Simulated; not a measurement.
A set of 12 reactions (redistribution), with CCSD(T)/CBS values in kJ/mol:

| reaction | ΔE |
| --- | --- |
| `C[Si](O)(F)Cl` + `BN[SiH2]NC` → `BN[Si](C)(O)F` + `CN[SiH2]Cl` | -8.1 |
| `O=C([SiH3])[SiH](O)Cl` + `F[SiH2][SiH](F)F` → `O[SiH](Cl)[SiH2]F` + `O=C([SiH3])[SiH](F)F` | 5.2 |
| `[CH3][Sn-]1[O]C(C(F)(F)F)=CC(C(F)(F)F)=[O+]1` + `[SiH3]O[SiH](S)Cl` → `FC(F)(F)C1=CC(C(F)(F)F)=[O+][Sn-]([Cl])[O]1` + `C[SiH](S)O[SiH3]` | -67.1 |
| `[Cl][GeH2][GeH2][Cl]` + `F[Si](F)(Cl)N[SiH2]Cl` → `F[Si](F)(Cl)[NH][GeH2][Cl]` + `Cl[SiH2][GeH2][Cl]` | 58.1 |
| `[NH2][W]([NH2])(=[O])=[S]` + `O[SiH2]B(F)F` → `[NH2][W](=[O])([OH])=[S]` + `N[SiH2]B(F)F` | 17.7 |
| `B[Se][AlH][CH3]` + `C[SiH2][SiH2][SeH]` → `B[Se][SiH2]C` + `[CH3][AlH][SiH2][SeH]` | 65.8 |
| `B[SiH2][CH2][GeH3]` + `CSBS` → `CS[BH][GeH3]` + `B[SiH2]CS` | 120.6 |
| `FB(Cl)O[SiH3]` + `[NH2][Hf]([F])([F])[Cl]` → `[SiH3]OB(Cl)Cl` + `[NH2][Hf]([F])([F])[F]` | 42.1 |
| `BC(F)Cl` + `F[SiH2]N[SiH](F)F` → `BN[SiH](F)F` + `F[SiH2]C(F)Cl` | -26.1 |
| `C[Si](O)(F)Cl` + `[NH2][Mg][SH]` → `C[Si](N)(O)F` + `[SH][Mg][Cl]` | -100.4 |
| `B[Se][AlH][CH3]` + `C[SiH2]C` → `[CH3][AlH][CH3]` + `B[Se][SiH2]C` | 69.2 |
| `C[Si](F)(F)[GeH3]` + `C[N](C)[InH2]` → `C[N]([GeH3])[InH2]` + `C[Si](C)(F)F` | -88.8 |

Isolated molecules relaxed with PBE0-D4/def2-TZVP; ΔE leaves out vibrations. CCSD(T)/CBS adds triple-zeta CCSD(T) − MP2 to the extrapolated MP2 energy (def2 sets, frozen cores). This one scheme is used for every species. DFT in def2-TZVPP. B3LYP here is the variant with VWN-RPA as its local correlation; programs differ in this. def2 core potentials past Kr. For Ge, Hf, In, Mg, Se, Sn, W outer-core shells are correlated without core-valence functions, which leaves a few kJ/mol of doubt a bond. Scalar relativity is left out up to krypton. One conformer a species, not always the lowest. Close contacts that the SMILES don't draw, and that count in the energies: H···Al 1.94 Å in `B[Se][AlH][CH3]`; Cl···B 2.15 Å in `BC(F)Cl`.

Problem. Give the mean, mean absolute and largest difference (level minus CCSD(T)/CBS, kJ/mol) for: PBE-D4, ωB97X-V, ωB97M-V, B2PLYP, PBE, PBE0, B3LYP, HF/def2-TZVPP, SCS-MP2/def2-TZVPP, CCSD/def2-TZVPP, CCSD(T)/def2-TZVPP, HF/def2-QZVPP, SCS-MP2/def2-QZVPP, MP2/CBS(def2). (An estimate is asked.)

Solution. The program gave:
| level | mean | mean absolute | largest |
| --- | --- | --- | --- |
| PBE-D4 | 1.0 | 5.7 | 23.5 |
| ωB97X-V | -1.7 | 3.0 | 6.9 |
| ωB97M-V | -0.1 | 1.6 | -4.3 |
| B2PLYP | -0.8 | 2.7 | -6.9 |
| PBE | 1.1 | 5.3 | 24.9 |
| PBE0 | 0.8 | 3.1 | 16.6 |
| B3LYP | -1.6 | 5.6 | 14.0 |
| HF/def2-TZVPP | -5.6 | 11.2 | -29.1 |
| SCS-MP2/def2-TZVPP | -0.3 | 2.8 | -7.6 |
| CCSD/def2-TZVPP | -0.4 | 2.5 | -6.8 |
| CCSD(T)/def2-TZVPP | 0.6 | 1.4 | 4.8 |
| HF/def2-QZVPP | -5.6 | 11.3 | -29.1 |
| SCS-MP2/def2-QZVPP | -0.7 | 2.4 | -7.5 |
| MP2/CBS(def2) | 0.9 | 3.0 | -8.9 |

The largest T1 diagnostic in the set is 0.022, for `[NH2][W](=[O])([OH])=[S]` (customary mark 0.02).

CCSD(T)/CBS is a level of theory with its own doubt, and the functionals carry their triple-zeta basis error, so these figures describe this set and don't rank the functionals.

Wall-clock times of runs on species here (4 to 19 atoms): PBE-D4/def2-TZVPP single point (45 runs), 0.7 to 7.5 s each on 2 to 11 threads, plus one NVIDIA H100 GPU for 6 of the runs; wB97X-V/def2-TZVPP single point (45 runs), 2 to 19 s each on 2 to 11 threads, plus one NVIDIA H100 GPU for 6 of the runs; wB97M-V/def2-TZVPP single point (45 runs), 2.8 to 23 s each on 2 to 11 threads, plus one NVIDIA H100 GPU for 6 of the runs; MP2/def2-QZVPP single point (43 runs), 2.6 to 55 s each on 2 to 11 threads, plus one NVIDIA H100 GPU for 6 of the runs; CCSD(T)/def2-QZVPP single point (2 runs), 17 s to 2.6 min each on one NVIDIA H100 GPU, with 2 to 3 threads; PBE0-D4/def2-TZVP vibrational analysis (32 runs), 15 s to 3.9 min each on 2 to 11 threads, plus one NVIDIA H100 GPU for 3 of the runs. They ran on various AMD EPYC, Arm Neoverse and Intel Xeon processors (where recorded). Some hosts and some GPUs were shared, and the program was a development build.
